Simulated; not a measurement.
Species: Md34+. Configuration: [Kr] 4d10 4f14 5s2 5p5.

Calculated with a radial shooting solver on a logarithmic mesh with Libxc functionals: non-relativistic Kohn-Sham, LB94 model potential, spin-polarised, spherical densities, point nucleus; open shells are filled with parallel spins first (spin-orbit coupling, left out, can overturn this in heavy ions); relativity is left out, which matters for an element this heavy.

Energy parts (eV):
kinetic: 858428.91
electron-nucleus: -1961910.32
Hartree: 258668.82
(The LB94 potential has no energy functional, so no total or exchange-correlation energy is given.)

Orbitals (lengths in bohr, moments of r in powers of bohr):
orbital  occ.  eigenvalue (eV)       <r^4>
1s up       1        -123286.1   2.242e-07
1s down     1        -123286.1   2.242e-07
2s up       1        -22696.28  0.00003446
2s down     1        -22696.09  0.00003446
2p up       3        -22071.85  0.00002122
2p down     3        -22071.50  0.00002122
3s up       1        -6680.216    0.001067
3s down     1        -6679.986    0.001067
3p up       3        -6366.701   0.0009147
3p down     3        -6366.437   0.0009148
3d up       5        -5780.148   0.0005703
3d down     5        -5779.935   0.0005703
4s up       1        -2508.224     0.01856
4s down     1        -2508.131     0.01858
4p up       3        -2357.548     0.01855
4p down     3        -2357.457     0.01856
4d up       5        -2075.723     0.01790
4d down     5        -2075.659     0.01792
4f up       7        -1683.615     0.01497
4f down     7        -1683.529     0.01498
5s up       1        -1253.672      0.2050
5s down     1        -1253.006      0.2042
5p up       3        -1185.894      0.2203
5p down     2        -1185.174      0.2195

The highest occupied level is 5p down at -1185.2 eV. The density falls to 0.001 e/bohr^3 at r = 1.36 bohr. Summed over all electrons, <r^2> = 6.552 bohr^2, which gives a Langevin (diamagnetic) susceptibility term of -5.19 x 10^-6 cm^3/mol. The electron density at the nucleus is 7.465e+05 e/bohr^3. The spin density at the nucleus is -1.698 e/bohr^3 (1s -0.986, 2s 0.930, 3s 0.639, 4s 1.666, 5s -3.947). For comparison, the ionisation energy in NIST's Atomic Spectra Database is 1210 eV (theoretical). In exact Kohn-Sham theory the highest level is minus the ionisation energy, but local and semilocal functionals leave it too shallow, through self-interaction and a potential that decays too fast; potentials with the right tail come closer.

The run behind this took 0.22 s on one thread (processor not recorded).
